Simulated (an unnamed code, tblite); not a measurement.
Cost and result up the ladder for Sn6 (6 atoms). Total charge 0; singlet. Geometry: PBE-D4/def2-SVP.

```xyz
6

Sn    1.630   -0.331    0.420
Sn   -0.662   -0.413    2.247
Sn   -0.332   -2.298   -0.520
Sn   -1.630    0.331   -0.420
Sn    0.332    2.297    0.520
Sn    0.663    0.413   -2.247
```

The unnamed code on 2 threads of AMD EPYC 7R13 on a shared host and a share (18 GiB) of an NVIDIA H100 80GB HBM3; xTB runs through tblite. Times are rough, summed over both states, and most runs start from the orbitals of an earlier one. PBE0-D4/def2-TZVP serves as the yardstick here, not as an exact answer. The other state is a triplet.

In the def2 sets Sn takes a core potential; there is no spin–orbit coupling. The xTB rows come from tblite. HOMO above LUMO, or a gap near zero within one spin, warns that the state may not be the lowest or that an electron is smeared out.

xTB has no spin-polarisation term.

```
              level  functions  wall time  vertical triplet (eV)  difference from PBE0-D4/def2-TZVP (eV)                                  remarks
           GFN1-xTB         54          –                   1.21                                   -0.36                                        –
           GFN2-xTB         54          –                   1.31                                   -0.26                                        –
  PBE0-D4/def2-TZVP        300       16 s                   1.57                                    0.00                                        –
   PBE-D4/def2-TZVP        300       17 s                   1.56                                   -0.01  gap within one spin near zero (triplet)
r2SCAN-D4/def2-TZVP        300       18 s                   1.53                                   -0.04                                        –
```
